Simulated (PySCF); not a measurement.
Computed structure and properties of LrOF

System: LrOF (singlet); start: template (Cs). Method: PySCF 2.14.0, RKS PBE0, Lr Stuttgart RSC 1997 with ECP60, O def2-SVP, F def2-SVP; non-relativistic Hamiltonian with scalar-relativistic core potentials where named; density fitting; no spin-orbit coupling.

Input of the relaxation:

```python
mol = gto.M(atom='''
Lr     0.03239     0.00000    -0.09306
O      1.66289     0.00000     0.63664
F     -1.84681     0.00000     0.74794''',
    basis={'Lr': 'Stuttgart RSC 1997', 'O': 'def2-SVP', 'F': 'def2-SVP'},
    ecp={'Lr': 'Stuttgart RSC 1997'},
    charge=0, spin=0)
mf = dft.RKS(mol, xc='PBE0')
mf.grids.atom_grid = (50, 194)  # f atoms: unpruned, at least (60, 302)
mf = mf.density_fit()  # fitting sets: Lr AutoAux, O def2-universal-JKFIT, F def2-universal-JKFIT
mf.conv_tol = 1e-08; mf.max_cycle = 55
mf.kernel(dm0)  # dm0: converged density of the start geometry
# quasi-Newton relaxation in Cartesian coordinates to a largest gradient under 0.00045 Eh/bohr, steps kept in the point group
```

Run from Python with OMP_NUM_THREADS=2; the lines above give its settings. Where DIIS fails, smearing, a level shift and second-order steps follow.
It took 37 s on 2 threads of Arm Neoverse V1, with other jobs on the host, from the converged density of the start.

Course of the relaxation:

```csv
step,energy above end (eV),largest force component within the symmetry (eV/Å)
0,0.4817,2.961
1,0.1709,1.399
2,0.0690,1.123
3,0.0024,0.261
4,0.0004,0.139
5,0.0000,0.023
6,0.0000,0.001
```

Relaxed geometry (Cs):

```xyz
3

Lr   -0.0021    0.0000   -0.3368
O     1.4645    0.0000    0.7789
F    -1.6139    0.0000    0.8495
```

```tsv
contact	Å
Lr1–O2 (O)	1.843
Lr1–F3 (F)	2.001
```

On the finer grid (75, 302):

- HOMO: -6.86 eV
- LUMO: -3.10 eV
- Dipole about the centre of mass: 7.62 D
- Set of Mulliken populations of Lr1 outside the core potential: s 4.35, p 12.28, d 11.40, f 14.12
- D3(BJ) dispersion energy (not in the energies): -0.031 eV

```csv
atom,Mulliken (e),Löwdin (e),spin (e)
Lr1,0.86,0.41,0.00
O2,-0.47,-0.23,0.00
F3,-0.39,-0.17,0.00
```

On the grid (50, 194), as all that follows. Harmonic modes: a minimum; lowest 206 cm⁻¹ (negative: unstable), highest 818 cm⁻¹, zero-point energy 0.099 eV.

Rigid scan of O along the line from its metal:

distance to O2 (Å), energy (eV) and a bar:
```
     1.54      2.834 ##############################
     1.64      1.047 ###########
     1.74      0.219 ##
     1.84      0.000 
     1.94      0.157 ##
     2.04      0.537 ######
     2.14      1.038 ###########
     2.29      1.875 ####################
```

Taking off one F (charge -1, singlet; the rest: singlet) in vacuum, both parts rigid, costs 11.53 eV; the small basis without counterpoise inflates it. Most of it is the attraction of opposite charges; other ways to part are cheaper, and one spin state was tried for the rest.

Rigid scan of F along the line from its metal:

```csv
distance to F3 (Å),energy (eV)
1.70,1.571
1.80,0.584
1.90,0.123
2.00,0.000
2.10,0.090
2.20,0.312
2.40,0.953
2.70,2.032
3.10,3.292
3.60,4.428
```

One start shape was tried, so this needn't be the lowest isomer.

No other spin state of this charge was computed.
